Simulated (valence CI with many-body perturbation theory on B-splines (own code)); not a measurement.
Energy levels of Pa⁶⁸⁺

Level of theory: configuration interaction combined with many-body perturbation theory (CI+MBPT): five valence electrons over a frozen Dirac-Fock core [Ar], radial functions for each j: 7 s, 7 p, 8 d, 6 f, 4 g, 1 h, with the one-electron correlation potential Σ1 (screened to all orders), the two-electron term Σ2, the three-electron term Σ3, Breit, model QED; selected single and double excitations, second order for the rest (own B-spline code, finite nucleus).

The last digits are not significant, and no measured levels were compared; by estimate large intervals hold to a few tenths of a per cent, small ones and those within an open d or f shell to about a per cent. The list stops below the first excitations out of the core. Only levels of the ground parity were solved; by the run's estimate the other parity begins above the list, which can be wrong where configurations are misplaced.

Levels 1 to 10 of 10, with energies above the lowest level, (3d3/2^4 3d5/2) J=5/2. "Leading %" is the weight of the configuration and term that name the level; weights of strongly mixed levels are sums over their largest components and can fall short. In the jj column 3d3/2^4 stands for four electrons in 3d with j = 3/2. Lifetimes count E1, E2, E3, M1 and M2 decay at the calculated energies, and are blank where another channel may lead or the interval is too uncertain; long ones can be off by a factor of two.

| No. | Configuration | Term | J | E (cm⁻¹) | Leading % | Second component | Leading jj | Lifetime |
| --- | --- | --- | --- | --- | --- | --- | --- | --- |
| 1 | 3d5 | 2D | 5/2 | 0 | 28 | 22 % 3d5 4P | 3d3/2^4 3d5/2 (99 %) |  |
| 2 | 3d5 | 6S | 5/2 | 1395300 | 29 | 24 % 3d5 4P | 3d3/2^3 3d5/2^2 (99 %) | 12.8 ns |
| 3 | 3d5 | 4G | 7/2 | 1506300 | 30 | 27 % 3d5 2F | 3d3/2^3 3d5/2^2 (100 %) | 30.2 ns |
| 4 | 3d5 | 2H | 11/2 | 1509300 | 47 | 28 % 3d5 4G | 3d3/2^3 3d5/2^2 (100 %) |  |
| 5 | 3d5 | 4D | 3/2 | 1534700 | 37 | 26 % 3d5 4P | 3d3/2^3 3d5/2^2 (100 %) | 14.1 ns |
| 6 | 3d5 | 2G | 9/2 | 1579300 | 37 | 23 % 3d5 4F | 3d3/2^3 3d5/2^2 (100 %) | 60.3 μs |
| 7 | 3d5 | 2D | 5/2 | 1627800 | 41 | 22 % 3d5 2F | 3d3/2^3 3d5/2^2 (99 %) | 1.59 μs |
| 8 | 3d5 | 2F | 7/2 | 1669500 | 39 | 37 % 3d5 2G | 3d3/2^3 3d5/2^2 (100 %) | 465 ns |
| 9 | 3d5 | 2S | 1/2 | 1688200 | 37 | 32 % 3d5 4P | 3d3/2^3 3d5/2^2 (98 %) | 10.4 μs |
| 10 | 3d5 | 2D | 3/2 | 1880900 | 67 | 15 % 3d5 4F | 3d3/2^3 3d5/2^2 (98 %) | 278 ns |

The ionisation energy to 3d4 3P_0 of the next ion comes out as 8035.2 eV (NIST: 8040 ± 50 eV (theoretical)). All 10 levels together are meant to be complete up to 2671000 cm⁻¹.

Time and hardware: the calculation behind this took 84 s of wall time on one thread of Arm Neoverse V1. The host was shared with other jobs.
